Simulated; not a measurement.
Relaxation of InMe3 (C₃H₉In) with RKS r2SCAN-D4/def2-SVP.

```sh
$ dft run in.yaml --threads 4 --pin off --events-out ev --progress --plain --max-ram 3916MiB
```

```yaml
crystal:
  periodic: [false, false, false]
  atoms:
    - {symbol: In, position_ang: [-0.008190, -0.002070, -0.004220]}
    - {symbol: C, position_ang: [2.234650, -0.004120, -0.013480]}
    - {symbol: H, position_ang: [2.616480, -1.022280, -0.071410]}
    - {symbol: H, position_ang: [2.610030, 0.462750, 0.897490]}
    - {symbol: H, position_ang: [2.604070, 0.563060, -0.867630]}
    - {symbol: C, position_ang: [-1.111640, 1.950380, -0.001950]}
    - {symbol: H, position_ang: [-1.680920, 2.055230, 0.921380]}
    - {symbol: H, position_ang: [-1.805930, 1.989240, -0.840830]}
    - {symbol: H, position_ang: [-0.410870, 2.780690, -0.081560]}
    - {symbol: C, position_ang: [-1.125900, -1.947000, 0.012970]}
    - {symbol: H, position_ang: [-2.200370, -1.773860, -0.030520]}
    - {symbol: H, position_ang: [-0.892500, -2.499360, 0.922720]}
    - {symbol: H, position_ang: [-0.828910, -2.552680, -0.842960]}
basis:
  gaussian: {orbitals: def2-SVP}
hamiltonian: {xc: r2scan, dispersion: d4}
scf: {lower_state_search: "off"}
output: {orbitals: {seedname: orbitals}}
relax: {f_tol: 0.02, max_steps: 100}
```

Run time 9.5 s (4 threads of AMD EPYC 7R43 on a shared host).

Positions (Å) and forces (eV/Å) at steps 1, 2, 4, 5 of 5:

```xyz
13
step=1 energy=-8428.4205 eV
In   -0.008   -0.002   -0.004    0.011   -0.001    0.018
C     2.235   -0.004   -0.013   -0.943   -0.089   -0.003
H     2.616   -1.022   -0.071    0.123   -0.359   -0.018
H     2.610    0.463    0.897    0.100    0.194    0.319
H     2.604    0.563   -0.868    0.106    0.234   -0.300
C    -1.112    1.950   -0.002    0.556   -0.777   -0.025
H    -1.681    2.055    0.921   -0.219   -0.002    0.338
H    -1.806    1.989   -0.841   -0.267   -0.024   -0.297
H    -0.411    2.781   -0.082    0.241    0.270   -0.023
C    -1.126   -1.947    0.013    0.380    0.884   -0.033
H    -2.200   -1.774   -0.031   -0.361    0.072   -0.011
H    -0.892   -2.499    0.923    0.126   -0.193    0.337
H    -0.829   -2.553   -0.843    0.148   -0.209   -0.302
13
step=2 energy=-8428.4899 eV
In   -0.003   -0.001   -0.003    0.000    0.001   -0.034
C     2.159   -0.018   -0.015   -0.053   -0.055    0.003
H     2.565   -1.036   -0.071    0.071   -0.048    0.001
H     2.518    0.464    0.905    0.123    0.053    0.052
H     2.519    0.565   -0.873    0.111    0.063   -0.047
C    -1.065    1.883   -0.004    0.089   -0.009   -0.004
H    -1.640    1.964    0.928   -0.106    0.079    0.059
H    -1.769    1.903   -0.846   -0.108    0.060   -0.045
H    -0.380    2.738   -0.082   -0.004    0.086    0.002
C    -1.097   -1.866    0.011   -0.029    0.077   -0.002
H    -2.182   -1.710   -0.030   -0.079   -0.040    0.002
H    -0.844   -2.414    0.929   -0.013   -0.137    0.059
H    -0.782   -2.472   -0.850   -0.001   -0.130   -0.047
13
step=4 energy=-8428.5033 eV
In   -0.001    0.000   -0.005   -0.003   -0.004   -0.033
C     2.179   -0.017   -0.015   -0.008    0.002    0.008
H     2.590   -1.036   -0.068   -0.006    0.001    0.001
H     2.556    0.467    0.901    0.010    0.001    0.000
H     2.559    0.564   -0.871   -0.005    0.001    0.002
C    -1.076    1.897   -0.005    0.010   -0.003    0.008
H    -1.661    1.990    0.925   -0.004    0.005    0.000
H    -1.788    1.933   -0.845    0.004   -0.009    0.001
H    -0.396    2.759   -0.079   -0.002    0.001    0.001
C    -1.104   -1.881    0.011    0.003    0.006    0.008
H    -2.193   -1.728   -0.027    0.002    0.003    0.001
H    -0.860   -2.445    0.926   -0.004   -0.009    0.000
H    -0.804   -2.504   -0.848    0.004    0.004    0.002
13
step=5 energy=-8428.5034 eV
In   -0.001    0.000   -0.006    0.001    0.000   -0.001
C     2.179   -0.016   -0.014   -0.001    0.000    0.000
H     2.588   -1.036   -0.067    0.000    0.000    0.000
H     2.558    0.468    0.900    0.000    0.000    0.000
H     2.558    0.563   -0.872    0.000    0.000    0.000
C    -1.075    1.896   -0.004    0.001   -0.001    0.000
H    -1.663    1.990    0.924   -0.001    0.000    0.000
H    -1.786    1.930   -0.845    0.000    0.000    0.000
H    -0.397    2.759   -0.078    0.000    0.000    0.000
C    -1.104   -1.880    0.011    0.000    0.001    0.000
H    -2.192   -1.726   -0.027    0.000    0.000    0.000
H    -0.860   -2.447    0.925    0.000   -0.001    0.000
H    -0.804   -2.502   -0.848    0.000    0.000    0.000
```

In the def2 sets In takes a core potential; there is no spin–orbit coupling.
